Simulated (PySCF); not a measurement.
NMR data simulated for an unnamed compound:

$^{1}$H NMR (400 MHz, computed): δ 5.80 (m, 1H), 4.24 (m, 1H), 3.71 (s, 3H), 1.27 (d, 3H), 1.19 (d, 3H), 0.84 (m, 2H).

$^{13}$C{$^{1}$H} NMR (computed): δ 68.7 (CH), 51.8 (CH3), 27.6 (CH3), 26.8 (CH3).

- geometry from GFN2-xTB
- GIAO PBE0/pcSseg-1 shieldings
- run in PySCF 2.14.0 with density-fitted response routines
- one computed conformer, non-relativistic, fast rotation and ring inversion assumed for equivalent nuclei, no solvent model

Shifts are taken against calculated references (same method and geometry level): $^{1}$H (σref 31.72) and $^{13}$C (σref 186.93) vs TMS.

Problem. Which of these does the molecule contain: an aldehyde, a (CH3)2CH unit, a Si–H bond, a tert-butyl group, an OH group?

Solution. 
- An aldehyde: no.
- A (CH3)2CH unit: yes (δC 26.8, 68.7, 27.6; δH 1.19 (d), 4.24 (m), 1.27 (d)).
- A Si–H bond: yes (δH 5.80 (m)).
- A tert-butyl group: no.
- An OH group: no.

The data belong to `CC(O[Si@H](OC)P)C`, C₄H₁₃O₂PSi; they needn't prove each group on their own.

Carbon signals by region: 2 at 50–100 ppm, 2 below 50 ppm.

Splittings by $^{31}$P in the carbon and heteronuclear signals aren't shown, as no couplings were computed. Shifts are as computed. Against solution values, carbons near 30 ppm lie about +3 ppm off and those near 130 ppm about +5 ppm. Of 1211 compounds with measured shifts, 218 miss one by over three times the rms of a fit or turn the order of signals round; such compounds aren't used in these exercises. No couplings were computed; multiplicities are counted from neighbouring protons, with m where these are inequivalent, close in shift, in a saturated or five-membered ring or joined by F or P, and br s for small geminal =CH2 splittings.

Cost: the PBE0/pcSseg-1 NMR shielding run behind this (21 atoms in its input) took 2.3 min on one thread of Intel Xeon at 2.5 GHz, with a peak memory of 0.96 GiB. The host was shared, so the time is rough.
